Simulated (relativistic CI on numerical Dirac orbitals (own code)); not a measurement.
**Slater and spin-orbit integrals, At³¹⁺**

Method of calculation: Dirac-Coulomb-Breit CI, KLI orbitals optimised for each configuration, model QED, unscaled Slater integrals (own radial code, finite nucleus).

Slater integrals F^k, G^k are unscaled and averaged over j, outside the closed core [Ar] 3d10 4p6 4d10; ζ comes from projecting the Hamiltonian with its Breit term on Σ l·s of the shell.

- 4s²4f⁸: F^2(4f,4f) = 284560, F^4(4f,4f) = 185160, F^6(4f,4f) = 135290, ζ(4f) = 17715 cm⁻¹; <r>(4f) = 0.367, <r^2>(4f) = 0.1548 (bohr units).
- 4s²4f⁷5s: F^2(4f,4f) = 287150, F^4(4f,4f) = 186950, F^6(4f,4f) = 136630, ζ(4f) = 18078, G^3(4f,5s) = 39732 cm⁻¹; <r>(4f) = 0.3642, <r^2>(4f) = 0.1523, <r>(5s) = 0.6581, <r^2>(5s) = 0.4827 (bohr units).
- 4s²4f⁶5s²: F^2(4f,4f) = 289910, F^4(4f,4f) = 188870, F^6(4f,4f) = 138080, ζ(4f) = 18446 cm⁻¹; <r>(4f) = 0.3613, <r^2>(4f) = 0.1498 (bohr units).

Averages of the first 5 configurations, taken without configuration mixing, which lowers the lowest level and can move excited configurations by several eV; other configurations of the list can lie among them:

| Configuration | Parity | States | Average energy above the lowest level (eV) |
| --- | --- | --- | --- |
| 4s²4f⁸ | even | 3003 | 32.4 |
| 4s²4f⁷5s | odd | 6864 | 206.6 |
| 4s²4f⁶5s² | even | 3003 | 393.0 |
| 4s4f⁹ | odd | 4004 | 881.4 |
| 4f¹⁰ | even | 1001 | 1733.3 |

The run behind this took 0.92 s on one thread (processor not recorded).
